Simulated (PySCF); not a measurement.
# Inner-shell spinors of the heavy atoms in `CC[C@H](C)Br`, C4H9Br

Geometry:
```json
{"atom": "C1", "x (Å)": "1.871", "y (Å)": "-0.299", "z (Å)": "0.487"}
{"atom": "C2", "x (Å)": "0.641", "y (Å)": "-0.175", "z (Å)": "-0.394"}
{"atom": "C3", "x (Å)": "-0.648", "y (Å)": "0.154", "z (Å)": "0.338"}
{"atom": "C4", "x (Å)": "-1.871", "y (Å)": "0.136", "z (Å)": "-0.553"}
{"atom": "Br5", "x (Å)": "-0.512", "y (Å)": "1.924", "z (Å)": "1.198"}
{"atom": "H6", "x (Å)": "1.739", "y (Å)": "-1.082", "z (Å)": "1.250"}
{"atom": "H7", "x (Å)": "2.079", "y (Å)": "0.646", "z (Å)": "1.010"}
{"atom": "H8", "x (Å)": "2.757", "y (Å)": "-0.560", "z (Å)": "-0.110"}
{"atom": "H9", "x (Å)": "0.462", "y (Å)": "-1.131", "z (Å)": "-0.919"}
{"atom": "H10", "x (Å)": "0.802", "y (Å)": "0.580", "z (Å)": "-1.181"}
{"atom": "H11", "x (Å)": "-0.783", "y (Å)": "-0.529", "z (Å)": "1.191"}
{"atom": "H12", "x (Å)": "-1.990", "y (Å)": "-0.867", "z (Å)": "-0.993"}
{"atom": "H13", "x (Å)": "-1.769", "y (Å)": "0.862", "z (Å)": "-1.374"}
{"atom": "H14", "x (Å)": "-2.783", "y (Å)": "0.377", "z (Å)": "0.010"}
```

Method: core levels at PBE0/pcJ-1 (dyall-v2z on Br), gas phase, finite nuclei, structure from PBE0-D3(BJ)/def2-SVP; PySCF 2.14 with density-fitted X2C routines.

Spinor energies are not binding energies: they lack relaxation and carry the functional's self-interaction error, while the splittings of deep shells compare well with spectra.

(1) List the spinor energies −ε of Br5 between 25 eV and 9 keV with their spin–orbit splittings (two-component X2C with spin–orbit coupling (screened-nuclear two-electron part)).

(2) What binding energies does ΔSCF with one localised hole give?

## Answers

(1) 
```csv
shell,−ε (eV),splitting (eV)
2s,1753.4,
2p1/2,1577.0,47.35
2p3/2,1529.7,
3s,246.43,
3p1/2,184.73,6.94
3p3/2,177.78,
3d3/2,70.80,1.09
3d5/2,69.71,
```

(2) 
```json
{"atom": "Br5", "line": "3d5/2", "binding energy (eV)": "75.25", "−ε less binding energy (eV)": "-5.54", "partner line (eV)": "3d3/2 76.34"}
```

−ε falls short of the binding energy where the functional's self-interaction lifts the orbital by more than relaxation lowers the ion. The partner line adds the orbital splitting. Absolute values are off by a few eV, shifts between compounds are better.

The PySCF run behind this (14 atoms in its input) took 2 min of wall time on one thread of Arm Neoverse V1, with a peak memory of 1.4 GiB. The host was shared with other jobs, which can slow a run.
